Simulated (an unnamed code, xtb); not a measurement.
# C2H7OSi: where a starting geometry ends

The starting geometry of this gas-phase doublet was built from a drawn formula by distance geometry and a force field; its bonds are those of `[CH2][OH+][SiH-]C`.

```yaml
atoms:
  - { symbol: C, position_ang: [1.1104, 1.2375, -1.4328] }
  - { symbol: C, position_ang: [-0.4296, 0.6267, 2.3572] }
  - { symbol: O, position_ang: [0.7353, 0.3981, -0.3266] }
  - { symbol: Si, position_ang: [-0.4963, 1.1288, 0.5985] }
  - { symbol: H, position_ang: [0.5706, 1.1038, -2.3441] }
  - { symbol: H, position_ang: [2.1390, 1.6892, -1.3210] }
  - { symbol: H, position_ang: [0.4869, -0.4754, -0.6252] }
  - { symbol: H, position_ang: [-1.7524, 0.6828, 0.0002] }
  - { symbol: H, position_ang: [-1.2179, 1.0655, 2.9248] }
  - { symbol: H, position_ang: [0.5188, 0.9393, 2.8317] }
  - { symbol: H, position_ang: [-0.4750, -0.4678, 2.4471] }
```

Predict what it relaxes into with r2SCAN-D4/def2-SVP.

It rearranges to `C[SiH]CO`. Contacts that open: O3–Si4 (1.70 → 2.74 Å). Contacts that close: C1–Si4 (2.59 → 1.91 Å).

The energy falls by 3.13 eV over 16 steps:

| step | E − E(last) (eV) |
| --- | --- |
| 1 | 3.130 |
| 3 | 1.871 |
| 4 | 1.380 |
| 6 | 0.605 |
| 8 | 0.162 |
| 9 | 0.078 |
| 11 | 0.022 |
| 13 | 0.003 |
| 14 | 0.000 |
| 16 | 0.000 |

Final geometry (Å):

```xyz
11

C     0.8292    1.0005   -0.7553
C    -0.2956    0.8937    2.1326
O     1.0619   -0.4080   -0.6840
Si   -0.6514    1.4498    0.3683
H     0.6899    1.3504   -1.7979
H     1.7467    1.4870   -0.3848
H     0.2939   -0.8456   -1.0767
H    -1.8421    0.7003   -0.1691
H    -1.2005    0.9165    2.7590
H     0.4700    1.5251    2.6107
H     0.0879   -0.1413    2.1068
```

From the same start GFN2-xTB reaches the same bonding as this run.

No frequencies were run, so the end isn't proven a minimum. Open shells are spin-unrestricted. Run with the unnamed code, 90 s on 2 threads of Arm Neoverse V1, with other jobs on the host.
